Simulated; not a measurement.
Reactions of `C[Se][Zr]([F])([F])[N](C)C`.

Program: an electronic-structure code. Geometries: PBE0-D4/def2-TZVP. ΔE: electronic, gas phase. CCSD(T)/CBS is the MP2 limit (def2-TZVPP, def2-QZVPP) plus CCSD(T) − MP2 in def2-TZVPP, frozen cores. This one scheme is used for every species. Elements past krypton have def2 core potentials. For I, In, Se, Zr outer-core shells are correlated without core-valence functions, which leaves a few kJ/mol of doubt a bond. Scalar relativity is left out up to krypton. Each species was taken in one conformer, which may not be the lowest. Close contacts that the SMILES don't draw, and that count in the energies: H···Zr 2.72 Å in `C[Se][Zr]([F])([F])[Cl]`.

Question: Order these by ΔE at CCSD(T)/CBS, lowest first. (Best estimate.)
A. `C[Se][Zr]([F])([F])[N](C)C` + `NCF` → `C[Se]CN` + `C[N](C)[Zr]([F])([F])[F]`
B. `C[Se][Zr]([F])([F])[N](C)C` + `FB(F)F` → `C[N](C)[Zr]([F])([F])[F]` + `C[Se]B(F)F`
C. `C[Se][Zr]([F])([F])[N](C)C` + `N[Si]Cl` → `C[Se][Zr]([F])([F])[Cl]` + `CN(C)[Si]N`
D. `C[Se][Zr]([F])([F])[N](C)C` + `N=CCF` → `C[Se]CC=N` + `C[N](C)[Zr]([F])([F])[F]`
E. `C[Se][Zr]([F])([F])[N](C)C` + `N#CCF` → `C[Se]CC#N` + `C[N](C)[Zr]([F])([F])[F]`
F. `C[Se][Zr]([F])([F])[N](C)C` + `[Cl][InH][I]` → `C[Se][InH][Cl]` + `C[N](C)[Zr]([F])([F])[I]`

Answer: E (-145.5 kJ/mol), D (-128.6 kJ/mol), A (-90.3 kJ/mol), C (-42.6 kJ/mol), F (-32.5 kJ/mol), B (+7.6 kJ/mol).

Largest T1 diagnostic: 0.016, for `C[N](C)[Zr]([F])([F])[F]`.

Wall times of runs on species here (4 to 17 atoms): PBE0-D4/def2-TZVPP single point (16 runs), 0.35 to 7 s each on 2 to 4 threads, plus one NVIDIA H100 GPU for 4 of the runs; CCSD(T)/def2-QZVPP single point (2 runs), 14 s to 6.5 min each on 2 to 4 threads. They ran on various AMD EPYC, Arm Neoverse and Intel Xeon processors (where recorded). Some hosts and some GPUs were shared, so the times are rough. The program was a development build.
